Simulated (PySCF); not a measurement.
Choosing a molecule for a target property.

All species are isolated and taken at one optimised geometry, non-relativistic unless stated; the electronic structure was computed with PySCF and density fitting.

The conformers computed, where there is a choice (atom-mapped SMILES and torsion angles):
- `[CH3:1][O:2][C@@H:3]([CH2:4][Cl:5])[Si:6]([Cl:7])([Cl:8])[Cl:9]`: C1–O2–C3–C4 77°, O2–C3–C4–Cl5 175°, O2–C3–Si6–Cl7 34°
- `[CH3:1][SiH2:2][SiH2:3][C@@H:4]1[CH2:5][CH2:6][Si@H:7]1[F:8]`: C1–Si2–Si3–C4 -90°, Si2–Si3–C4–C5 175°
- `[CH3:1][C:2](=[O:3])[CH2:4][C@@H:5]1[CH2:6][C@@H:7]1[O:8][SiH3:9]`: C1–C2–C4–C5 -156°, C2–C4–C5–C6 157°, C6–C7–O8–Si9 103°
- `[CH3:1][CH2:2][C:3](=[C:4]=[O:5])[CH2:6][SiH2:7][O:8][CH3:9]`: C1–C2–C3–C4 -98°, C2–C3–C6–Si7 86°, C3–C6–Si7–O8 -56°, C6–Si7–O8–C9 177°

Question: Wanted: HOMO–LUMO gap above 7.3 eV (PBE0/pcSseg-1) and dipole moment above 3 D (PBE0/pcSseg-1), at GFN2-xTB geometries. Which candidate meets both?
A. `CC(=O)C[C@@H]1C[C@@H]1O[SiH3]`
B. `CCC(=C=O)C[SiH2]OC`
C. `C[SiH2][SiH2][C@@H]1CC[Si@H]1F`
D. `CO[C@@H](CCl)[Si](Cl)(Cl)Cl`

Answer: D. Computed values:
| species | HOMO–LUMO gap | dipole moment |
| --- | --- | --- |
| CCC(=C=O)C[SiH2]OC | 5.32 eV | 2.69 D |
| CC(=O)C[C@@H]1C[C@@H]1O[SiH3] | 6.91 eV | 2.48 D |
| C[SiH2][SiH2][C@@H]1CC[Si@H]1F | 7.68 eV | 1.29 D |
| CO[C@@H](CCl)[Si](Cl)(Cl)Cl | 8.23 eV | 3.46 D |

Timing: 4 timed runs behind this (PBE0/pcSseg-1 NMR shielding; inputs of 15 to 21 atoms) needed 54 to 86 s of wall time each, on one thread of Arm Neoverse N1 or Arm Neoverse V1. The hosts were shared, so the times are rough.
